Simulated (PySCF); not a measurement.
# Steps of a relaxation of [Ce(CH3)3]+

[Ce(CH3)3]+ (singlet; a saddle point, relaxed within its symmetry). PySCF 2.14.0, RKS PBE0, Ce lcecp-2-SVP with ECP46, C def2-SVP, H def2-SVP; non-relativistic Hamiltonian with scalar-relativistic core potentials where named; density fitting; no spin-orbit coupling. Origin of the start: template. Columns: position (Å) and force (eV/Å). Energies are counted from the last step; some of the 11 steps are shown. Forces carry noise of the integration grid, about 0.01 to 0.03 eV/Å.

Run from Python with OMP_NUM_THREADS=2. Where DIIS fails, smearing, a level shift and second-order steps follow.
It took 68 s on 2 threads of Arm Neoverse V1, on a shared host, from the converged density of the start.

```xyz
13
step 0  E = 0.257 eV
Ce    0.0000    0.0000    0.0000     0.00    0.00    0.00
C     2.4011    0.0000    0.0000    -1.94   -0.26    0.00
H     2.7644    0.5138   -0.8900     0.30    0.34   -0.40
H     2.7644    0.5138    0.8900     0.30    0.34    0.40
H     2.7644   -1.0277    0.0000     0.28   -0.44    0.00
C    -1.2006    2.0794    0.0000     1.19   -1.55    0.00
H    -1.8272    2.1371   -0.8900    -0.44    0.09   -0.40
H    -1.8272    2.1371    0.8900    -0.44    0.09    0.40
H    -0.4922    2.9079    0.0000     0.24    0.46    0.00
C    -1.2006   -2.0794    0.0000     0.74    1.81    0.00
H    -0.9372   -2.6510   -0.8900     0.14   -0.43   -0.40
H    -0.9372   -2.6510    0.8900     0.14   -0.43    0.40
H    -2.2722   -1.8802    0.0000    -0.52   -0.02    0.00
```

```xyz
13
step 3  E = 0.009 eV
Ce    0.0000    0.0000    0.0000     0.00    0.00    0.00
C     2.3066   -0.0161    0.0000     0.10   -0.03    0.00
H     2.7237    0.5218   -0.8808    -0.09   -0.03    0.04
H     2.7237    0.5218    0.8808    -0.09   -0.03   -0.04
H     2.7402   -1.0360    0.0000    -0.03    0.06    0.00
C    -1.1394    2.0056    0.0000    -0.03    0.10    0.00
H    -1.8137    2.0979   -0.8808     0.07   -0.06    0.04
H    -1.8137    2.0979    0.8808     0.07   -0.06   -0.04
H    -0.4729    2.8911    0.0000    -0.03   -0.05    0.00
C    -1.1672   -1.9895    0.0000    -0.08   -0.07    0.00
H    -0.9099   -2.6197   -0.8808     0.02    0.09    0.04
H    -0.9099   -2.6197    0.8808     0.02    0.09   -0.04
H    -2.2673   -1.8551    0.0000     0.06    0.00    0.00
```

```xyz
13
step 7  E = 0.001 eV
Ce    0.0000    0.0000    0.0000     0.00    0.00    0.00
C     2.2980   -0.0317    0.0000    -0.01   -0.01    0.00
H     2.6839    0.5211   -0.8831     0.01   -0.01    0.01
H     2.6839    0.5211    0.8831     0.01   -0.01   -0.01
H     2.7505   -1.0403    0.0000     0.02    0.02    0.00
C    -1.1215    2.0060    0.0000     0.01    0.00    0.00
H    -1.7932    2.0638   -0.8831     0.00    0.01    0.01
H    -1.7932    2.0638    0.8831     0.00    0.01   -0.01
H    -0.4743    2.9021    0.0000    -0.03    0.01    0.00
C    -1.1765   -1.9742    0.0000    -0.01    0.02    0.00
H    -0.8907   -2.5848   -0.8831    -0.01    0.00    0.01
H    -0.8907   -2.5848    0.8831    -0.01    0.00   -0.01
H    -2.2762   -1.8618    0.0000     0.01   -0.03    0.00
```

Q: Where does the relaxation end?

A: It converges at step 10 in C3h:
```xyz
13
step 10  E = 0
Ce    0.0000    0.0000    0.0000
C     2.2991   -0.0370    0.0000
H     2.6824    0.5194   -0.8820
H     2.6824    0.5194    0.8820
H     2.7654   -1.0388    0.0000
C    -1.1175    2.0096    0.0000
H    -1.7910    2.0634   -0.8820
H    -1.7910    2.0634    0.8820
H    -0.4831    2.9143    0.0000
C    -1.1816   -1.9726    0.0000
H    -0.8914   -2.5827   -0.8820
H    -0.8914   -2.5827    0.8820
H    -2.2824   -1.8755    0.0000
```

Q: How did the contacts change?

A: 
```tsv
contact	start (Å)	end (Å)
Ce1–C2 (CH3)	2.401	2.299
Ce1–C6 (CH3)	2.401	2.299
Ce1–C10 (CH3)	2.401	2.299
```
